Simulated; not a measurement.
Polarisability of neutral carbon, [He] 2s2 2p2, at imaginary frequency. Calculated with a radial shooting solver on a logarithmic mesh with Libxc functionals: non-relativistic Kohn-Sham, PBE, spin-polarised, spherical densities, point nucleus; open shells are filled with parallel spins first. Response by self-consistent Sternheimer equations with the Hartree and adiabatic LDA kernel.

w (hartree),alpha1(iw) (bohr^3)
0.00266,13.55
0.0143,13.52
0.0360,13.39
0.0697,13.00
0.118,12.13
0.186,10.66
0.280,8.655
0.413,6.430
0.605,4.346
0.892,2.660
1.35,1.459
2.12,0.6992
3.59,0.2796
6.94,0.08562
17.5,0.01616

Static values: alpha1 = 13.55 bohr^3 (2.008 angstrom^3; uncoupled 17.90). C6 = 54.55, triple-dipole C9 = 527.7 atomic units. One-pole (London) frequency 4 C6 / (3 alpha1^2) = 0.396 hartree, against 0.224 for minus the highest occupied eigenvalue. Recommended static value: 11.3 bohr^3 (Schwerdtfeger and Nagle, 2023 table).

Time and hardware: the calculation behind this needed 0.26 s of wall time on one thread (processor not recorded).
